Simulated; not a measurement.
Consider the formal exchange of groups at a C–O bond: `C[CH2][Mg][O]C` + `[CH3][In]([OH])[OH]` → `C[CH2][In]([OH])[OH]` + `C[CH2][Mg][OH]`.

Isolated molecules relaxed with PBE0-D4/def2-TZVP; ΔE leaves out vibrations. CBS: MP2 limit from def2 TZ/QZ plus the TZ coupled-cluster correction, frozen cores. Functionals use def2-TZVPP. B3LYP here is the variant with VWN-RPA as its local correlation; programs differ in this. Elements past krypton have def2 core potentials. For In, Mg outer-core shells are correlated without core-valence functions, which leaves a few kJ/mol of doubt a bond. One conformer a species, not always the lowest.

| level | ΔE (kJ/mol) | difference from CCSD(T)/CBS |
| --- | --- | --- |
| B97M-V | -35.7 | 8.4 |
| B3LYP-D4 | -36.4 | 7.7 |
| r2SCAN0-D4 | -39.1 | 5.0 |
| CAM-B3LYP-D4 | -35.4 | 8.7 |
| revPBE | -36.2 | 7.9 |
| B3LYP | -33.1 | 11.0 |
| r2SCAN0 | -38.4 | 5.7 |
| BHLYP | -32.7 | 11.4 |
| CAM-B3LYP | -33.4 | 10.7 |
| LC-ωPBE | -38.8 | 5.3 |
| HF/def2-SVP | -15.6 | 28.5 |
| MP2/def2-SVP | -32.6 | 11.5 |
| MP2/def2-TZVPP | -47.1 | -3.0 |
| CCSD/def2-TZVPP | -39.8 | 4.3 |
| HF/def2-QZVPP | -26.9 | 17.2 |
| CCSD/CBS(def2) | -43.1 | 1.0 |
| CCSD(T)/CBS | -44.1 | 0 |

Largest T1 diagnostic among the species: 0.016.

In def2-TZVPP, CCSD(T) changes the Hartree–Fock value by −13.3 kJ/mol (the triples alone add −1.1 kJ/mol) and MP2 changes it by −19.6 kJ/mol. The D4 term adds −3.3 kJ/mol with B3LYP and −1.8 kJ/mol with PBE0; it sums over pairs of atoms, weighted by their polarisabilities, and B3LYP, whose exchange is more repulsive, gets the larger term.

CCSD(T)/CBS has its own doubt, a few kJ/mol and more with outer-core shells, so smaller differences from it don't rank the levels.

Wall times of runs on species here (9 to 13 atoms): LC-wPBE/def2-TZVPP single point (3 runs), 1.7 to 3.3 s each; CAM-B3LYP-D4/def2-TZVPP single point (4 runs), 2 to 4.3 s each; r2SCAN0-D4/def2-TZVPP single point (4 runs), 2.9 to 6 s each; B97M-V/def2-TZVPP single point (4 runs), 6 to 12 s each; PBE0-D4/def2-TZVP relaxation (4 runs), 26 to 68 s each; CCSD(T)/def2-TZVPP single point (4 runs), 74 s to 7.2 min each. They ran on 4 threads of Arm Neoverse V1 or Arm Neoverse V2 (where recorded). Some hosts were shared, so the times are rough. The program was a development build.
